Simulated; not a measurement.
The numbers below are computed, except where a source is named.
Question: Coherent X-ray form factor from a spherical all-electron density. Code: a radial shooting solver on a logarithmic mesh with Libxc functionals. Model: Dirac Kohn-Sham, BLYP, spin-unpolarised, spherical densities, finite nucleus; Fermi nuclear charge, rms radius of each element as measured or else 0.836 A^(1/3) + 0.57 fm.

sin(theta)/lambda (1/angstrom)  f0 (electrons)
0.05                                    93.478
0.1                                     91.954
0.15                                    89.550
0.2                                     86.448
0.25                                    82.859
0.3                                     78.996
0.4                                     71.174
0.5                                     64.014
0.6                                     57.902
0.8                                     48.500
1                                       41.613
1.25                                    35.096
1.5                                     30.011
2                                       22.278

The species is in the configuration that NIST lists as its ground one. Which atom or ion scatters so?

Answer: The dubnium ion Db11+, [Rn] 5f8. Extrapolating in s^2 from the first two rows gives f0(0) = 94.0, near the electron count 94; among species with that count, the fall with angle is slower the higher Z, and the table is that of Z = 105; from so few rows the species is fixed only to a neighbour or two.

The run behind this took 0.19 s (wall time) on one thread (processor not recorded).
